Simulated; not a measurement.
Calculated with an electronic-structure code (gas phase, PBE0-D4/def2-TZVP geometries, no zero-point term in ΔE). CCSD(T)/CBS adds triple-zeta CCSD(T) − MP2 to the extrapolated MP2 energy (def2 sets, frozen cores). This one scheme is used for every species. Functionals use def2-TZVPP. For Ga outer-core shells are correlated without core-valence functions, which leaves a few kJ/mol of doubt a bond. Scalar relativity is left out up to krypton. Each species was taken in one conformer, which may not be the lowest.

Consider the ligand exchange at a Ga–C bond: `C=[CH][Ga]([CH3])[Cl]` + NH₃ → `[CH3][Ga]([NH2])[Cl]` + ethylene.

`C=[CH][Ga]([CH3])[Cl]`:

Cartesian coordinates in Å:
```
C 1.226 1.118 -1.772
C 0.405 0.168 -1.329
Ga -0.079 0.044 0.548
C -1.229 -1.185 1.536
Cl 0.858 1.587 1.755
H 1.655 1.858 -1.102
H 1.506 1.200 -2.821
H 0.006 -0.547 -2.047
H -2.029 -0.623 2.023
H -1.670 -1.945 0.890
H -0.649 -1.676 2.320
```

NH₃:

Cartesian coordinates in Å:
```
N -0.021 -0.141 -0.243
H -0.790 0.505 -0.116
H -0.022 -0.765 0.555
H 0.833 0.400 -0.196
```

`[CH3][Ga]([NH2])[Cl]`:

Z-matrix (Å, degrees):
```
C
Ga 1 1.946
H 1 1.091 2 109.7
H 1 1.091 2 109.7 3 -118.3
H 1 1.090 2 111.5 3 120.9
N 2 1.804 1 128.0 3 -122.9
Cl 2 2.159 1 119.7 3 57.2
H 6 1.005 2 124.5 1 0.1
H 6 1.005 2 122.7 1 -179.9
```

`C=C`:

Cartesian coordinates in Å:
```
C 0.469 -0.101 -0.455
C -0.469 0.101 0.455
H 0.230 -0.474 -1.446
H 1.515 0.097 -0.249
H -0.230 0.474 1.446
H -1.515 -0.097 0.249
```

```
             level  ΔE (kJ/mol)
         revPBE-D4        -37.0
            B97M-V        -42.7
        r2SCANh-D4        -44.7
          BHLYP-D4        -45.9
            B2PLYP        -47.5
              BLYP        -47.6
     HF/def2-TZVPP        -54.5
SCS-MP2/def2-TZVPP        -45.6
```

Q: What does CCSD(T)/CBS give? (An estimate is asked.)

A: the program gave: -44.5 kJ/mol. The listed levels differ from it by 7.5, 1.8, -0.2, -1.4, -3.0, -3.1, -10.0, -1.1 kJ/mol.

Q: What do rigid-rotor, harmonic-oscillator terms from PBE0-D4/def2-TZVP frequencies (298.15 K, 1 bar) make of the CCSD(T)/CBS value? (An estimate is asked.)

A: Computed: ΔZPE = +0.1 kJ/mol, ΔH = -45.9 kJ/mol, ΔS = 5 J/(mol·K), ΔG = -47.3 kJ/mol. Modes under 50 cm⁻¹ make the entropy rough.

Largest T1 diagnostic among the species: 0.012.

From BLYP to BHLYP (50 % exact exchange), in def2-TZVPP and without D4, ΔE moves by −3.1 kJ/mol. In def2-TZVPP, CCSD(T) changes the Hartree–Fock value by +10.8 kJ/mol (the triples alone add +2.1 kJ/mol) and MP2 changes it by +11.8 kJ/mol.

CCSD(T)/CBS has its own doubt, a few kJ/mol and more with outer-core shells, so smaller differences from it don't rank the levels.

Wall-clock times of runs on species here (4 to 11 atoms): revPBE-D4/def2-TZVPP single point (4 runs), 0.45 to 2.5 s each; PBE-D4/def2-TZVPP single point (4 runs), 0.65 to 3 s each; BHLYP-D4/def2-TZVPP single point (4 runs), 0.7 to 4.4 s each; B97M-V/def2-TZVPP single point (4 runs), 1.2 to 10 s each; PBE0-D4/def2-TZVP relaxation (4 runs), 2.4 s to 1.7 min each; PBE0-D4/def2-TZVP vibrational analysis (4 runs), 7.5 s to 3.7 min each. They ran on 2 to 4 threads of various AMD EPYC and Arm Neoverse processors. The hosts were shared, and the program was a development build.
